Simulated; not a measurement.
Program: an electronic-structure code.

Input file:

```yaml
crystal:
  periodic: [false, false, false]
  atoms:
    - { symbol: C, position_ang: [-0.472178, -0.187691, -3.122992] }
    - { symbol: O, position_ang: [-0.307311, -0.126881, -1.968404] }
    - { symbol: Si, position_ang: [0.1296, 0.051924, 0.851243] }
    - { symbol: Cl, position_ang: [0.454523, 0.187296, 2.918155] }
    - { symbol: H, position_ang: [-1.093031, 0.743281, 0.575665] }
    - { symbol: H, position_ang: [0.038742, -1.340882, 0.53407] }
    - { symbol: H, position_ang: [1.249755, 0.672952, 0.212264] }
basis:
  gaussian: { orbitals: STO-3G }
hamiltonian:
  xc: { name: BHLYP }
  dispersion: d4
md:
  timestep: 0.5
  n_steps: 25
  ensemble: nvt_langevin
  temperature: 500.0
  initial_velocities: maxwell_boltzmann
  seed: 730280
  friction: 0.001
  temperature_schedule: [{ n_steps: 500, end_temperature: 100.0 }]
```

Launched with:

```bash
$ dft run input.yaml --threads 1 --pin off --max-ram 2048MiB --backend cpu --events-out ev --progress --plain --runs-dir out
```

**Question.** What does the program answer?

**Answer.** The input was rejected before any iteration.

```
Error: invalid value for `md.temperature_schedule`: takes 500 steps (the sum of its n_steps), more than the run's md.n_steps: 25 — raise that, or shorten the schedule
```

The BHLYP-D4/STO-3G dynamics run behind this (7 atoms in its input) lasted 0.03 s of wall time on one thread of Arm Neoverse V1. The host was shared, so the time is rough. The program was a development build.
